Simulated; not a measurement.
Mulliken charges of C2H3FNSi (`C[Si](F)C#N`) radical from r2SCAN/def2-TZVPP (PBE0-D4/def2-TZVP geometry).

```tsv
atom	x (Å)	y (Å)	z (Å)	charge (e)
C1	-0.720	-0.695	0.615	-0.282
Si2	0.648	0.537	0.407	0.567
F3	2.073	-0.169	0.549	-0.295
C4	0.586	1.271	-1.286	-0.208
N5	0.501	1.830	-2.292	-0.065
H6	-0.590	-1.511	-0.102	0.098
H7	-0.724	-1.107	1.625	0.090
H8	-1.682	-0.213	0.428	0.095
```

Question: By hand: the dipole of these point charges (1 e Å = 4.8032 D).

Answer: Σ q r = (-0.478, -0.101, 0.489) e Å, of length 0.691 e Å = 3.32 D.

Question: How does the dipole of the full density compare? (Estimate.)

Answer: Computed: (-0.344, -0.384, 0.617) e Å, 3.86 D; the point charges give 0.86 times that, at 25° from its direction.

Point charges leave out the atoms' own dipoles, such as those of lone pairs, and Mulliken's split depends on the basis, so the two needn't agree.

Wall times of runs on this molecule (8 atoms): PBE0-D4/def2-TZVPP single point, 2.8 s; PBE0-D4/def2-TZVP relaxation, 18 s; PBE0-D4/def2-TZVP vibrational analysis, 73 s. They ran on 4 threads of Intel Xeon at 2.8 GHz. The hosts were shared with other jobs. The program was a development build.
